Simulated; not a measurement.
`CBOC=[Se]` + `[CH3][GaH][F]` → `C[BH][Ga]([CH3])[F]` + `OC=[Se]`  (formal exchange of groups at a B–O bond)

Computed with an electronic-structure code on PBE0-D4/def2-TZVP structures; ΔE is electronic, products minus reactants. CCSD(T)/CBS is the MP2 limit (def2-TZVPP, def2-QZVPP) plus CCSD(T) − MP2 in def2-TZVPP, frozen cores. DFT in def2-TZVPP. B3LYP here is the variant with VWN-RPA as its local correlation; programs differ in this. For Ga, Se outer-core shells are correlated without core-valence functions, which leaves a few kJ/mol of doubt a bond. Scalar relativity is left out up to krypton. Each species was taken in one conformer, which may not be the lowest.

`CBOC=[Se]`:

```xyz
10

C     1.049   -0.855   -0.186
B     0.426    0.436   -0.777
O    -0.836    0.909   -0.468
C    -1.604    0.689    0.586
Se   -1.097    0.556    2.263
H     1.863   -0.565    0.490
H     0.365   -1.486    0.381
H     1.518   -1.439   -0.984
H     0.973    1.097   -1.611
H    -2.656    0.657    0.306
```

`[CH3][GaH][F]`:

Z-matrix (Å, degrees):
```
C
Ga 1 1.950
H 1 1.091 2 110.1
H 1 1.093 2 109.4 3 -118.5
H 1 1.091 2 111.7 3 122.0
F 2 1.767 1 114.1 3 28.2
H 2 1.559 1 133.5 3 -152.5
```

`C[BH][Ga]([CH3])[F]`:

Cartesian coordinates in Å:
```
C -1.463 -1.401 1.173
B -1.257 -0.569 -0.121
Ga 0.197 0.916 -0.359
C 2.062 1.064 -0.945
F -0.429 2.524 0.091
H -2.494 -1.730 1.330
H -0.895 -2.326 0.964
H -1.057 -0.991 2.098
H -1.945 -0.836 -1.069
H 2.127 1.784 -1.765
H 2.484 0.114 -1.274
H 2.669 1.453 -0.123
```

`OC=[Se]`:

```xyz
5

O    -0.407    0.007    0.935
C     0.207   -0.069   -0.239
Se    1.690   -0.962   -0.511
H    -1.204    0.547    0.862
H    -0.287    0.477   -1.046
```

```tsv
level	ΔE (kcal/mol)	difference from CCSD(T)/CBS
PBE-D4	30.6	-2.6
r2SCAN-D4	33.1	-0.1
PBE0-D4	31.8	-1.4
B3LYP-D4	33.7	0.5
ωB97X-V	33.4	0.2
ωB97M-V	34.0	0.8
B2PLYP	33.9	0.7
r2SCAN	32.9	-0.3
PBE0	31.2	-2.0
SCS-MP2/def2-TZVPP	34.6	1.4
CCSD/def2-TZVPP	33.8	0.6
CCSD(T)/def2-TZVPP	33.9	0.7
HF/def2-QZVPP	36.6	3.4
HF/CBS(def2)	36.6	3.4
MP2/CBS(def2)	34.1	0.9
CCSD/CBS(def2)	33.0	-0.2
CCSD(T)/CBS	33.2	0
```

Largest T1 diagnostic among the species: 0.017.

The D4 term adds +1.0 kcal/mol with B3LYP and +0.5 kcal/mol with PBE0; it sums over pairs of atoms, weighted by their polarisabilities, and B3LYP, whose exchange is more repulsive, gets the larger term. From PBE to PBE0 (25 % exact exchange), in def2-TZVPP and without D4, ΔE moves by +1.3 kcal/mol. In def2-TZVPP, CCSD(T) changes the Hartree–Fock value by −2.4 kcal/mol (the triples alone add +0.1 kcal/mol) and MP2 changes it by −1.5 kcal/mol.

CCSD(T)/CBS has its own doubt, a few kJ/mol and more with outer-core shells, so smaller differences from it don't rank the levels.

Wall times of runs on species here (5 to 12 atoms): PBE-D4/def2-TZVPP single point (4 runs), 1.2 to 3.2 s each; B3LYP-D4/def2-TZVPP single point (4 runs), 1.7 to 6.5 s each; B97M-V/def2-TZVPP single point (2 runs), 4.7 to 6 s each; wB97M-V/def2-TZVPP single point (4 runs), 5 to 16 s each; PBE0-D4/def2-TZVP relaxation (4 runs), 11 to 92 s each; CCSD(T)/def2-TZVPP single point (4 runs), 21 s to 6.2 min each. They ran on 2 to 4 threads of various Arm Neoverse and Intel Xeon processors (where recorded). Some hosts were shared, and the program was a development build.
